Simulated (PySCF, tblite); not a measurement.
Isomers of C5H5F3N (doublet state). Calculated harmonic vibrations of the isolated species, GFN2-xTB (tblite), most abundant isotopes, no scaling. This tight-binding method is rough: wavenumbers can miss measured ones by several per cent, in bad cases by 10 to 20. One conformer each. Open shells enter through the occupations alone, without spin polarisation, and single modes of such species can be off by tens of per cent.

Electronic energies: B3LYP/pcH-1 single points on the GFN2-xTB geometries (PySCF, gas phase).

```tsv
SMILES	electronic energy, lowest = 0 (kJ/mol)
C[C](C1=NC1)C(F)(F)F	141.9
FC(F)(F)[C@@H]1C=[C]CN1	169.6
FC(F)(F)[C@@H]1C=C[CH]N1	0.0
FC(F)(F)[C@H]1C=CC[N]1	77.3
```

Question: How do GFN2-xTB zero-point energies change the relative energies?

Answer: 
```tsv
SMILES	ZPE (kJ/mol)	of it from modes above 1550 cm⁻¹	electronic (kJ/mol)	with ZPE, lowest = 0 (kJ/mol)	lowest mode (cm⁻¹)	rings
FC(F)(F)[C@@H]1C=C[CH]N1	243.1	94.7	0.0	0.0	48	1
FC(F)(F)[C@H]1C=CC[N]1	241.5	98.7	77.3	75.7	59	1
C[C](C1=NC1)C(F)(F)F	237.1	100.7	141.9	135.9	16i	1
FC(F)(F)[C@@H]1C=[C]CN1	244.6	101.8	169.6	171.1	50	1
```

The zero-point energies span 7.5 kJ/mol, from `C[C](C1=NC1)C(F)(F)F` to `FC(F)(F)[C@@H]1C=[C]CN1`. Slightly imaginary modes are left out of the zero-point energy: `C[C](C1=NC1)C(F)(F)F` 15.9i cm⁻¹. The order is unchanged.

Question: And how do the electronic energies of GFN2-xTB itself compare?

Answer: `FC(F)(F)[C@@H]1C=C[CH]N1` 0.0; `FC(F)(F)[C@H]1C=CC[N]1` 76.3; `C[C](C1=NC1)C(F)(F)F` 151.6; `FC(F)(F)[C@@H]1C=[C]CN1` 181.7 kJ/mol, lowest = 0. Against the energies above, taken from the same isomer `FC(F)(F)[C@@H]1C=C[CH]N1`, the largest difference is 12.1 kJ/mol.

Question: What do entropy and thermal enthalpy add at 298.15 K and 1 bar (rigid rotor, harmonic oscillator, one conformer each)?

Answer: 
```csv
SMILES,point group,symmetry number,S (J/(mol K)),H − H(0) (kJ/mol),ZPE + H − H(0) − TS (kJ/mol)
FC(F)(F)[C@@H]1C=C[CH]N1,C1,1,380.9,24.09,153.6
FC(F)(F)[C@H]1C=CC[N]1,C1,1,377.7,23.43,152.3
FC(F)(F)[C@@H]1C=[C]CN1,C1,1,383.7,24.04,154.2
```

S holds R ln(2S + 1) for the spin.

Not tabulated: `C[C](C1=NC1)C(F)(F)F` (lowest mode only 16i cm⁻¹).

Wall times with 14 atoms in the input: PySCF (4 runs), 85 s to 2.8 min each. They ran on one thread of various AMD EPYC, Arm Neoverse and Intel Xeon processors. Each time covers all that its run computed. The hosts were shared, so the times are rough.
